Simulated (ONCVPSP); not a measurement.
**PBE ONCV dataset for gallium (Ga), scalar-relativistic all-electron reference.**

ONCVPSP 4.0.1 was run on this input:

```
# ATOM AND REFERENCE CONFIGURATION
# atsym  z   nc   nv     iexc    psfile
  Ga 31.00    6    2        4      upf
#
#   n    l    f
    1    0    2.00
    2    0    2.00
    2    1    6.00
    3    0    2.00
    3    1    6.00
    3    2   10.00
    4    0    2.00
    4    1    1.00
#
# PSEUDOPOTENTIAL AND OPTIMIZATION
# lmax
    1
#
#   l,   rc,      ep,       ncon, nbas, qcut
    0    1.90    0.00    4    6    3.50
    1    2.35    0.00    4    9    3.80
#
# LOCAL POTENTIAL
# lloc, lpopt,  rc(5),   dvloc0
    4    5    1.55    4.00
#
# VANDERBILT-KLEINMAN-BYLANDER PROJECTORs
# l, nproj, debl
    0    2    2.90
    1    1    2.80
#
# MODEL CORE CHARGE
# icmod, fcfact, rcfact
    3    4.00    1.15
#
# LOG DERIVATIVE ANALYSIS
# epsh1, epsh2, depsh
   -2.00    5.00    0.02
#
# OUTPUT GRID
# rlmax, drl
    6.00    0.01
#
# TEST CONFIGURATIONS
# ncnf
    4
# nvcnf
#   n    l    f
    2
    4    0    2.00
    4    1    0.00
#
    2
    4    0    1.00
    4    1    0.00
#
    2
    4    0    2.00
    4    1    0.50
#
    2
    4    0    0.00
    4    1    3.00
#
```

Command:

```bash
oncvpsp.x < Ga.dat > Ga.out
```

Resulting log (shortened: citation, most of the input echo, consistency checks and plot data are left out):

```
ONCVPSP  (Optimized Norm-Conservinng Vanderbilt PSeudopotential)
scalar-relativistic version 4.0.1

test_data: must have ncon+3 <= nbas <= ncon+5, l=   0
 for nproj=2
ERROR: test_data found   1 ERROR; stopping
```

The run stopped because the input breaks a rule of the program on the basis size: nbas must lie between ncon + 3 and ncon + 5.

The run took about 0.02 s on one core of a shared server CPU.
